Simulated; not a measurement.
Results of a calculation; reference values are marked as such.
Exchange energies: the exact (Fock) value of the Kohn-Sham orbitals and density-functional approximations, in hartree. Species: Kr3+ [Ar] 3d10 4s2 4p3; Mg2+ [Ne]; Ra27+ [Kr] 4d10 4f14 5s1; S4+ [Ne] 3s2; Cf38+ [Kr] 4d10 4f14. Level of theory: non-relativistic Kohn-Sham, LDA (Slater exchange, Perdew-Wang correlation), spin-polarised, spherical densities, point nucleus (a radial shooting solver on a logarithmic mesh with Libxc functionals). Every spin shell is full or empty, so the densities are truly spherical. Functionals are evaluated on that one density, not self-consistently.

| functional | Kr3+ | Mg2+ | Ra27+ | S4+ | Cf38+ |
|---|---|---|---|---|---|
| exact | -92.6819 | -15.5947 | -376.115 | -23.4550 | -431.424 |
| LDA | -87.560 | -14.247 | -361.25 | -21.540 | -414.29 |
| B88 | -92.775 | -15.607 | -376.00 | -23.468 | -430.90 |
| PBE | -92.329 | -15.512 | -374.45 | -23.341 | -429.11 |
| revPBE | -92.508 | -15.597 | -374.88 | -23.445 | -429.64 |
| OPTX | -93.547 | -15.603 | -383.29 | -23.464 | -439.68 |
| WC | -91.809 | -15.328 | -373.29 | -23.080 | -427.82 |
| AM05 | -87.988 | -14.444 | -362.23 | -21.791 | -415.47 |
| EV93 | -92.727 | -15.867 | -374.36 | -23.796 | -429.09 |
| APBE | -93.108 | -15.701 | -376.65 | -23.615 | -431.56 |
| revTPSS | -91.960 | -15.563 | -372.39 | -23.360 | -426.85 |

Cost: 5 timed runs behind this needed 0.15 to 0.31 s of wall time each (median 0.25 s), on one thread (processor not recorded).
